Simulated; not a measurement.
Reactions of CH$_{8}$FNSi$_{2}$ (`C[SiH](F)[SiH2]N`).

Calculated with an electronic-structure code (gas phase, PBE0-D4/def2-TZVP geometries, no zero-point term in ΔE). CCSD(T)/CBS adds triple-zeta CCSD(T) − MP2 to the extrapolated MP2 energy (def2 sets, frozen cores). This one scheme is used for every species, atoms too. DFT in def2-TZVPP. Open shells (•) are unrestricted, without spin–orbit coupling. Spin–orbit coupling would lower the free atoms: a little for C, F, Si. For Ge, Se outer-core shells are correlated without core-valence functions, so the limit isn't a true one: a few kJ/mol of doubt a bond, and 10 to 20 or more in all where bonds break to atoms. Scalar relativity is left out up to krypton. Each species was taken in one conformer, which may not be the lowest.

| reaction | CCSD(T)/CBS(def2) (kJ/mol) |
| --- | --- |
| `C[SiH](F)[SiH2]N` + `N=C(F)S` → `N=C(F)S[SiH2]N` + `C[SiH2]F` | -86 |
| `C[SiH](F)[SiH2]N` → `N[SiH2]F` + `C[SiH]` | ? |
| `C[SiH](F)[SiH2]N` + `N=C=O` → `C[SiH](F)N=C=O` + `N[SiH3]` | -124 |
| `C[SiH](F)[SiH2]N` + SiH₄ → `N[SiH2][SiH](F)[SiH3]` + CH₄ | ? |
| `C[SiH](F)[SiH2]N` + CH₃NH₂ → `CN[SiH2]N` + `C[SiH2]F` | -81 |
| `C[SiH](F)[SiH2]N` + `[NH2][GeH2][OH]` → `N[SiH2][O][GeH2][NH2]` + `C[SiH2]F` | -151 |
| `C[SiH](F)[SiH2]N` + `[SiH3][SeH]` → `N[SiH2][Se][SiH3]` + `C[SiH2]F` | -97 |
| `C[SiH](F)[SiH2]N` + H₂S → `C[SiH](F)[SiH2]S` + NH₃ | -20 |
| `C[SiH](F)[SiH2]N` + CH₄ → `C[SiH2][SiH](C)F` + NH₃ | ? |
| `C[SiH](F)[SiH2]N` → C• + F• + 8 H• + N• + 2 Si• | 4564 |

Problem. Fill in the missing values. (Best estimate.)

Solution. The program gave: `C[SiH](F)[SiH2]N` → `N[SiH2]F` + `C[SiH]`: +197.8 kJ/mol; `C[SiH](F)[SiH2]N` + SiH₄ → `N[SiH2][SiH](F)[SiH3]` + CH₄: +2.4 kJ/mol; `C[SiH](F)[SiH2]N` + CH₄ → `C[SiH2][SiH](C)F` + NH₃: +43.5 kJ/mol.

Largest T1 diagnostic: 0.018, for `N=C=O`.

Wall times of runs on species here (3 to 14 atoms): PBE0-D4/def2-TZVPP single point (22 runs), 0.25 to 5.5 s each on 2 to 4 threads, plus one NVIDIA H100 GPU for one of the runs; PBE0-D4/def2-TZVP vibrational analysis (18 runs), 1.7 s to 6.3 min each on 2 to 4 threads. They ran on various AMD EPYC, Arm Neoverse and Intel Xeon processors (where recorded). Some hosts and some GPUs were shared with other jobs. The program was a development build.
